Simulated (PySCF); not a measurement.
# Simulated absorption spectrum

Compound: C6H9Br.
InChI=1S/C6H9Br/c1-5-3-4-6(5,2)7/h3-5H,1-2H3/t5-,6+/m1/s1

Computed, not measured: PySCF 2.14.0, density-fitted response routines, TDDFT B3LYP/def2-SVPD, vertical, gas phase, core orbitals frozen in the response. Geometry: PBE0-D3(BJ)/def2-SVP; no solvent, vibrations or thermal averaging. Relativistic effects, spin–orbit coupling among them, are left out although an element past zinc is present.

Each state is given a Gaussian of 0.25 eV full width at half maximum, with ε(max) = 2.175×10⁸ f / Δν̃ (Δν̃ the width in cm⁻¹). The width is an assumption, not a result. The curve ends short of the highest state used, and states not computed would add to its high-energy end.

```csv
E (eV),ε (L mol⁻¹ cm⁻¹)
5.09,5
5.11,10
5.14,24
5.16,43
5.18,73
5.20,120
5.22,189
5.24,289
5.26,426
5.28,606
5.30,832
5.33,1252
5.35,1573
5.37,1907
5.39,2232
5.41,2522
5.43,2750
5.45,2894
5.47,2941
5.49,2884
5.52,2623
5.54,2356
5.56,2043
5.58,1711
5.60,1384
5.62,1081
5.64,816
5.66,595
5.68,419
5.70,286
5.73,154
5.75,101
5.77,70
5.79,58
5.81,65
5.83,92
5.85,146
5.87,237
5.89,376
5.92,712
5.94,1044
5.96,1477
5.98,2018
6.00,2661
6.02,3388
6.04,4162
6.06,4935
6.08,5649
6.11,6479
6.13,6798
6.15,6896
6.17,6770
6.19,6447
6.21,5978
6.23,5431
6.25,4882
```

(1) Where are the band maxima, and which computed states make them?

(2) On this curve, what absorbance would a 10⁻⁴ mol/L sample give at 222 nm over a 1 cm path?

(3) Coming from long wavelengths, where does ε first pass 100 L mol⁻¹ cm⁻¹?

Results:

(1) 227 nm (5.47 eV), ε about 2900, made up of S1 (99%); 202 nm (6.15 eV), ε about 6900, made up of S3 (99%) (ε in L mol⁻¹ cm⁻¹; maxima over ε = 5, shares over 10%). The states used: S1 5.47 eV (f 0.027); S2 5.58 eV (f 0.0003); S3 6.15 eV (f 0.063); S4 6.47 eV (f 0.051); S5 6.56 eV (f 0.0079); S6 6.85 eV (f 0.028).

(2) 222 nm is 5.585 eV, where ε is about 1600 L mol⁻¹ cm⁻¹, so A = ε c l ≈ 0.16 (Beer–Lambert, with the gas-phase spectrum and the assumed width).

(3) At about 239 nm (5.19 eV), 0.28 eV below S1.

Time and hardware: the TDDFT B3LYP/def2-SVPD run behind this (16 atoms in its input) took 52 s of wall time on one thread (processor not recorded).
